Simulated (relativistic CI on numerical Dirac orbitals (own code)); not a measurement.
Computed by Dirac-Coulomb-Breit CI, KLI orbitals optimised for each configuration, QED by a radiative potential, unscaled Slater integrals (own radial code, finite nucleus).

Configurations in the expansion (outside the closed core [Kr] 4d10): 4f14 5s2 5p2, 4f14 5s 5p3, 4f14 5s2 5p 5d, 4f14 5p4, 4f14 5s2 5d2, 4f14 5s2 5p 5f, 4f14 5s 5p2 5d, 4f14 5s2 5p 5g, 4f14 5s2 5f2, 4f14 5s 5p2 5f, 4f14 5p2 5d2, 4f12 5s2 5p4, 4f14 5s2 5d 5f, 4f14 5s 5p2 5g, 4f14 5p3 5d, 4f14 5s 5p 5d2, 4f14 5s2 5p 6s, 4f13 5s2 5p3, 4f14 5s2 5g2, 4f14 5s2 5d 6s, 4f13 5s 5p4, 4f14 5p2 5f2, 4f14 5s2 5d 5g, 4f14 5s2 5p 6p, 4f14 5p3 5f, 4f14 5s 5p 5d 5f, 4f14 5s2 5f 6s, 4f14 5p3 6s, 4f14 5s 5p 5d 6s, 4f13 5s 5p3 5d, 4f13 5s2 5p 5d2, 4f14 5p2 5g2, 4f14 5s 5p2 6s, 4f14 5s2 5p 6d, 4f13 5s2 5p2 5d, 4f14 5s2 5f 5g. Levels of other configurations are missing.

At this charge energies of transitions that change n are usually good to better than 1 %, and those within a shell (Δn = 0) to a few per cent.

Outline of the computed level scheme of Mt XLVI. Lowest level of each configuration: 4f14 5s2 5p2 3P_0 at 0.000 eV; 4f14 5s 5p3 3P°_2 at 325.594 eV; 4f14 5s2 5p 5d 3F°_2 at 380.084 eV; 4f14 5s 5p2 5d 3D_1 at 486.491 eV; 4f14 5s2 5p 5f 3G_3 at 619.847 eV; 4f13 5s2 5p3 3G_5 at 655.924 eV; 4f14 5p4 3P_2 at 666.920 eV.

Some strong electric-dipole decays among the lowest 45 levels: 4f14 5s2 5p 5d 3D°_1 → 4f14 5s2 5p2 3P_0 (7.7e+12 s⁻¹); 4f14 5s2 5p 5d 3P°_0 → 4f14 5s2 5p2 3P_1 (5.4e+12 s⁻¹); 4f14 5s2 5p 5d 3F°_3 → 4f14 5s2 5p2 1D_2 (5.0e+12 s⁻¹); 4f14 5s2 5p 5d 3P°_1 → 4f14 5s2 5p2 3P_1 (4.8e+12 s⁻¹); 4f14 5s 5p3 1D°_2 → 4f14 5s2 5p2 1D_2 (3.9e+12 s⁻¹); 4f14 5s2 5p 5d 3D°_2 → 4f14 5s2 5p2 1D_2 (3.7e+12 s⁻¹); 4f14 5s 5p3 3S°_1 → 4f14 5s2 5p2 1D_2 (3.2e+12 s⁻¹); 4f14 5p4 1S_0 → 4f14 5s 5p3 3D°_1 (3.1e+12 s⁻¹).

LS names give the leading component of a level, which can be under half, so a name can repeat, a term be missing and a line seem to break the LS rules.

The calculation behind this took 7.1 s (wall time) on one thread (processor not recorded).
